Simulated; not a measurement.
Reactions of CH$_{3}$BBrCl, SMILES `CB(Cl)Br`.

Program: an electronic-structure code. Geometries: PBE0-D4/def2-TZVP. ΔE: electronic, gas phase. CBS: MP2 limit from def2 TZ/QZ plus the TZ coupled-cluster correction, frozen cores. This one scheme is used for every species, atoms too. No spin–orbit coupling; open shells (•) take unrestricted orbitals. Spin–orbit coupling would lower the free atoms: a little for Cl. Bonds to Br are less sure, by a few kJ/mol each and by 10 to 20 or more in all where they break to atoms, as the def2 sets lack core-valence functions. Scalar relativity is left out up to krypton. One conformer a species, not always the lowest. Close contacts that the SMILES don't draw, and that count in the energies: Cl···B 2.33 Å in `B[Si](O)([SiH3])Cl`.

(1) Order these by ΔE at CCSD(T)/CBS, lowest first. (An estimate is asked.)
A. `CB(Cl)Br` + `O[SiH3]` → `CB(Cl)[SiH2]O` + HBr
B. `CB(Cl)Br` → `C[B]Br`• + Cl•
C. `CB(Cl)Br` + `CBr` → `CB(Cl)CBr` + HBr
D. `CB(Cl)Br` + H–F → `FB(Cl)Br` + CH₄
E. `CB(Cl)Br` + `C=C[SiH](F)O[SiH3]` → `CB(Cl)O[SiH3]` + `C=C[SiH](F)Br`
F. `CB(Cl)Br` + H₂ → `ClBBr` + CH₄
G. `CB(Cl)Br` → `ClBBr` + `[CH2]` (triplet)
H. `CB(Cl)Br` + `B[Si](O)([SiH3])Cl` → `BB(C)Cl` + `O[Si]([SiH3])(Cl)Br`

Largest T1 diagnostic: 0.013, for `B[Si](O)([SiH3])Cl`.

## Answers

(1) D (-28.2 kcal/mol), H (-10.9 kcal/mol), E (-7.7 kcal/mol), F (-3.2 kcal/mol), C (+16.3 kcal/mol), A (+24.8 kcal/mol), G (+117.1 kcal/mol), B (+123.5 kcal/mol).

Wall-clock times of runs on species here (2 to 13 atoms): PBE0-D4/def2-TZVP relaxation (19 runs), 0.15 s to 1.7 min each on 2 to 4 threads, plus one NVIDIA H100 GPU for 2 of the runs; PBE0-D4/def2-TZVP vibrational analysis (17 runs), 0.15 s to 4.7 min each on 2 to 4 threads, plus one NVIDIA H100 GPU for 2 of the runs. They ran on various AMD EPYC and Arm Neoverse processors (where recorded). Some hosts and some GPUs were shared with other jobs. The program was a development build.
